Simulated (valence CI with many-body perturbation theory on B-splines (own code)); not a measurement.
Es¹⁶⁺: key properties

Method: configuration interaction combined with many-body perturbation theory (CI+MBPT): five valence electrons over a frozen Dirac-Fock core [Xe] 4f14 5d10, a basis of 7 s, 7 p, 7 d, 7 f, 4 g, 2 h functions for each j, with the one-electron correlation potential Σ1, the two-electron term Σ2, the three-electron term Σ3, Breit, model QED; selected CI, second order for the rest, scaled by the run's own slope (own B-spline code, finite nucleus).

No measured levels were compared; by estimate terms of the open shell hold to a few per cent of their energy, and close levels can change places; configurations with another count of f electrons can be misplaced by thousands of cm⁻¹. Among the levels kept, up to 1500 cm⁻¹ of a level comes from second order outside the variational space, and about a tenth of that is noise between levels of different J, which matters for small intervals. The lowest computed level is not the ground level that NIST lists (°, for many ions itself from theory).

Levels are named by their leading jj configuration (3d3/2^4 stands for four electrons in 3d with j = 3/2), which in mixed levels can hold well under half, so a name can repeat and another be missing.

Rates and lifetimes use the calculated energies. Strong lines usually hold to 10 to 20 %, long lifetimes can be off by a factor of two.

(1) What is the ground level?

(2) Where does the other parity begin?

(3) Name the longest-lived excited levels whose lifetime is computed, and their main decay.

(4) Among levels below 295390 cm⁻¹, which E1 lines absorb most strongly from the ground level?

(5) How well does LS coupling describe the low levels?

(6) What is the ionisation energy?

Answers

(1) (5f5/2^2 6s^2 6p1/2) J=9/2, composition 55 % 5f²6s²6p ⁴I° + 29 % 5f²6s²6p ²H° + 5 % 5f³6s² ⁴I°, g = 0.812.

(2) At (5f5/2^3 6s 6p1/2) J=9/2, 215850 cm⁻¹.

(3) (5f5/2^2 6s^2 6p1/2) J=5/2 at 6677 cm⁻¹ lives 25200 s, mostly by E2 to (5f5/2^2 6s^2 6p1/2) J=9/2; (5f5/2^2 6s^2 6p1/2) J=3/2 at 12427 cm⁻¹ lives 288 s, mostly by M1 to (5f5/2^2 6s^2 6p1/2) J=5/2; (5f5/2^3 6s^2) J=9/2 at 12005 cm⁻¹ lives 2.10 s, mostly by M1 to (5f5/2^2 6s^2 6p1/2) J=9/2.

(4) to (5f5/2^2 6s 6p1/2^2) J=7/2 at 42.78 nm, f = 0.0431; to (5f5/2^2 6s 6p1/2^2) J=9/2 at 41.58 nm, f = 0.0237; to (5f5/2^2 6s 6p1/2^2) J=7/2 at 40.06 nm, f = 0.0189.

(5) Among the lowest 20 levels the leading LS term, summed over configurations, holds 45 % on average. For single configurations the figures are 36 % in LS and 64 % in jj coupling. Terms mix most in the J = 9/2 level at 33302 cm⁻¹, where the leading one holds 25 %.

(6) 306.66 eV; NIST lists 317 ± 16 eV (theoretical).

The run behind this took 23 min (wall time) on one thread of Intel Xeon at 2.3 GHz. The host was shared with other jobs.
